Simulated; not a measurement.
Ac+, 88 electrons, occupied as [Xe] 4f14 5d10 6s1.5 6p6 7s2 6d0.5 (fractional occupations, a model configuration). All-electron calculation, Dirac Kohn-Sham, PBE, spin-unpolarised, spherical densities, finite nucleus; open shells fill j = l - 1/2 first; Fermi nuclear charge, rms radius 5.6697 fm. Program: a radial shooting solver on a logarithmic mesh with Libxc functionals.

Normalised radial functions P(r) = r R(r) (large component), r in bohr:

r,5d5/2,6p1/2,6d5/2
0.002419,0.0001,0.0203,0.0000
0.003332,0.0004,0.0285,0.0001
0.004588,0.0009,0.0402,0.0003
0.006369,0.0023,0.0573,0.0007
0.008771,0.0054,0.0799,0.0016
0.01208,0.0125,0.1084,0.0037
0.01677,0.0285,0.1395,0.0084
0.02309,0.0608,0.1608,0.0179
0.0318,0.1208,0.1524,0.0355
0.04415,0.2213,0.0861,0.0650
0.06079,0.3474,-0.0431,0.1019
0.08372,0.4415,-0.1851,0.1292
0.1162,0.3772,-0.2117,0.1093
0.16,0.0500,-0.0182,0.0120
0.2204,-0.4268,0.2612,-0.1273
0.306,-0.6354,0.2597,-0.1813
0.4214,-0.2008,-0.1463,-0.0401
0.5849,0.6472,-0.4771,0.2076
0.8055,1.1591,-0.1840,0.2905
1.109,1.0007,0.5003,0.0699
1.54,0.5031,0.8888,-0.3240
2.121,0.1512,0.7080,-0.5967
2.92,0.0242,0.3214,-0.6109
4.054,0.0016,0.0790,-0.4251
5.583,0.0000,0.0097,-0.1979
7.689,0.0000,0.0005,-0.0561
10.67,0.0000,0.0000,-0.0076
14.7,0.0000,0.0000,-0.0004

5d5/2: eigenvalue -86.452 eV, 2 radial nodes at r = 0.166, 0.458 bohr, <r> = 0.973 bohr, 90 % of the charge inside 1.42 bohr. 6p1/2: eigenvalue -33.366 eV, 4 radial nodes at r = 0.0553, 0.163, 0.382, 0.882 bohr, <r> = 1.78 bohr, 90 % of the charge inside 2.56 bohr. 6d5/2 (empty): eigenvalue -8.566 eV, 3 radial nodes at r = 0.165, 0.445, 1.18 bohr, <r> = 3.07 bohr, 90 % of the charge inside 4.61 bohr.

The calculation behind this took 0.23 s of wall time on one thread (processor not recorded).
